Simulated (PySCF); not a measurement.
**Th⁵⁴⁺: ionisation energy**

Th⁵⁴⁺ [Kr] → Th⁵⁵⁺ [Ar] 3d10 4s2 4p5 [4p1/2^2 4p3/2^3, M_J = 3/2], as a difference of total energies. Calculation: PySCF 2.14, in an uncontracted even-tempered set (16 s from 8.6 bohr⁻², ratio 2.8; 14 p from 11 bohr⁻², ratio 2.8; 8 d from 20 bohr⁻², ratio 2.8; 4 f from 51 bohr⁻², ratio 3); the two-component X2C-1e Hamiltonian. Correlated levels: [Ne] frozen; the 78 highest virtual spinors dropped. "Screened" scales the spin-orbit matrix elements by Boettger's factors to mimic the two-electron term; Breit and QED terms are absent.

```csv
method,ionisation energy (eV)
GHF (spin-free),3440.3
GMP2 (spin-free),3441.6
GHF (screened spin-orbit),3365.9
GMP2 (screened spin-orbit),3367.3
```

Breit and QED terms and the two-electron picture change are absent.

The spin-free rows lack the spin-orbit shift.

For comparison: 3375 ± 5 eV (theoretical estimate listed by NIST; NIST Atomic Spectra Database, ionization energies).
